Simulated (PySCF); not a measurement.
**29Si chemical shifts**

Relativity neglected, in vacuum, single conformer, fast rotation and ring inversion assumed for equivalent nuclei. σ from GIAO-PBE0/pcSseg-1; geometry from GFN2-xTB; PySCF 2.14.0 with density-fitted response routines.

Shieldings were converted by a linear fit to measured shifts: 29Si: δ = 279.94 − 0.822σ (rms 8.9 ppm, 72 shifts, 25.8 ppm with the 6 outliers that the fit left out vs TMS, solution or neat liquid). A few per cent of atoms miss by over 2 rms, more outside the fitted compound classes.

(1) Give the 29Si shifts of `[SiH2]1P[SiH2]P1`, `C[C@@](F)([SiH3])C(F)(F)F`, `C=CC(=C)C(=C)[SiH2]CF`, `C#CCCC1(F)C[SiH2]C1`, `CCc1nnc(C=O)n1[SiH3]`, `C[SiH](C)n1ncc([SiH3])n1`, `C[SiH](C)n1nncc1[SiH3]`.

(2) Order these by 29Si shift, lowest first.
A. C/C(C#N)=N/[SiH2]CNC=O
B. CCc1ncnnc1O[SiH3]
C. C#CC[C@@H](C)[Si@@H]1C[C@H]1F
D. CC(=O)c1nn(C)nc1[SiH3]

Results:

(1) 
```json
{"compound": "[SiH2]1P[SiH2]P1", "environment": "silicon bonded to 2 P, 2 H, in a 4-membered ring (×2)", "δ (ppm)": "-57.5"}
{"compound": "C[C@@](F)([SiH3])C(F)(F)F", "environment": "silicon bonded to C, 3 H", "δ (ppm)": "-58.5"}
{"compound": "C=CC(=C)C(=C)[SiH2]CF", "environment": "silicon bonded to 2 C, 2 H", "δ (ppm)": "-44.4"}
{"compound": "C#CCCC1(F)C[SiH2]C1", "environment": "silicon bonded to 2 C, 2 H, in a 4-membered ring", "δ (ppm)": "-60.2"}
{"compound": "CCc1nnc(C=O)n1[SiH3]", "environment": "silicon bonded to N, 3 H", "δ (ppm)": "-63.9"}
{"compound": "[CH3:1][SiH:2]([CH3:3])[n:4]1[n:5][cH:6][c:7]([SiH3:8])[n:9]1", "environment": "Si2: silicon bonded to 2 C, N, H", "δ (ppm)": "-8.5"}
{"compound": "[CH3:1][SiH:2]([CH3:3])[n:4]1[n:5][cH:6][c:7]([SiH3:8])[n:9]1", "environment": "Si8: silicon bonded to C, 3 H", "δ (ppm)": "-77.1"}
{"compound": "[CH3:1][SiH:2]([CH3:3])[n:4]1[n:5][n:6][cH:7][c:8]1[SiH3:9]", "environment": "Si2: silicon bonded to 2 C, N, H", "δ (ppm)": "-10.9"}
{"compound": "[CH3:1][SiH:2]([CH3:3])[n:4]1[n:5][n:6][cH:7][c:8]1[SiH3:9]", "environment": "Si9: silicon bonded to C, 3 H", "δ (ppm)": "-79.5"}
```

(2) C (-94.1 ppm, silicon bonded to 3 C, H, in a 3-membered ring), D (-76.7 ppm, silicon bonded to C, 3 H), A (-60.7 ppm, silicon bonded to C, N, 2 H), B (-38.2 ppm, silicon bonded to O, 3 H).

Time and hardware: 11 timed runs behind this (PBE0/pcSseg-1 NMR shielding; inputs of 10 to 20 atoms) needed 10 s to 2 min of wall time each (median 81 s), on one thread of various Arm Neoverse and Intel Xeon processors (where recorded). Some hosts were shared with other jobs, which can slow a run.
